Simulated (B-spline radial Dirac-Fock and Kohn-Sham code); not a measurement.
Cross section and asymmetry of the 5p3/2 subshell of Pa⁺

System: protactinium as Pa⁺, configuration 1s2 2s2 2p6 3s2 3p6 3d10 4s2 4p6 4d10 4f14 5s2 5p6 5d10 5f2 6s2 6p6 7s2. The computed 5p3/2 threshold is 211.3 eV; without correlation, outer thresholds are uncertain by 1 to 2 eV. With an open shell the threshold is an average over the terms of the final ion.

Calculated with a B-spline atomic structure program, using independent-particle photoionisation in a Dirac-Hartree-Slater potential with a Latter tail, all multipoles, thresholds from Dirac-Fock ΔSCF. Interchannel coupling and autoionising resonances are not included, so magnitudes near threshold are approximate.

**Question.** How do σ and β run from threshold to 400 eV kinetic energy?

**Answer.** The cross section shows no minimum in this range. Its largest value, 0.345 Mb, lies 5 eV above threshold. β ranges from -0.55 (at 53.5 eV) to 0.57.

```tsv
kinetic energy (eV)	σ (Mb)	β
1.5	0.343	-0.16
2.3	0.344	-0.18
3.7	0.345	-0.21
5.7	0.345	-0.25
9.0	0.342	-0.30
14.0	0.334	-0.36
21.9	0.320	-0.44
34.2	0.296	-0.51
53.5	0.263	-0.55
83.7	0.228	-0.49
130.9	0.193	-0.31
204.6	0.157	0.01
319.9	0.120	0.38
```
